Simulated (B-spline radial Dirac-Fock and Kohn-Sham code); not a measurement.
**Energy-loss ionisation edge M1 of Po**

System: the free polonium atom in the configuration [Xe] 4f14 5d10 6s2 6p4. Calculated with a radial atomic solver, using the first Born approximation with generalised oscillator strengths from a Dirac-Hartree-Slater potential (longitudinal and transverse terms; continuum final states only, so no white lines or fine structure). The edge is taken at 4149.0 eV (tabulated value).

Partial cross sections σ(β, Δ) in barn, integrated over a window Δ above the edge and up to the collection semi-angle β, for parallel illumination:

| E₀ (kV) | β (mrad) | Δ = 25 eV | Δ = 50 eV | Δ = 100 eV | Δ = 200 eV | Δ = 300 eV |
| --- | --- | --- | --- | --- | --- | --- |
| 60 | 10 | 0.0852 | 0.172 | 0.337 | 0.645 | 0.924 |
| 60 | 50 | 1.33 | 2.68 | 5.29 | 10.2 | 14.7 |
| 60 | 100 | 2.89 | 5.91 | 11.7 | 22.7 | 32.9 |
| 100 | 5 | 0.0377 | 0.0760 | 0.149 | 0.285 | 0.408 |
| 100 | 20 | 0.475 | 0.957 | 1.88 | 3.62 | 5.21 |
| 100 | 50 | 1.53 | 3.11 | 6.14 | 11.9 | 17.2 |
| 100 | 100 | 2.82 | 5.80 | 11.6 | 22.5 | 32.6 |
| 120 | 5 | 0.0460 | 0.0926 | 0.182 | 0.347 | 0.498 |
| 120 | 10 | 0.171 | 0.345 | 0.678 | 1.30 | 1.86 |
| 120 | 50 | 1.58 | 3.20 | 6.33 | 12.3 | 17.8 |
| 200 | 5 | 0.0820 | 0.165 | 0.324 | 0.619 | 0.888 |
| 300 | 20 | 0.881 | 1.78 | 3.52 | 6.81 | 9.88 |
| 300 | 50 | 1.73 | 3.53 | 7.03 | 13.7 | 19.9 |
| 300 | 100 | ? | ? | ? | ? | ? |

Question: Give the row for 300 kV and 100 mrad.

Answer: 2.46 b for 25 eV, 5.20 b for 50 eV, 10.5 b for 100 eV, 20.5 b for 200 eV, 29.9 b for 300 eV.
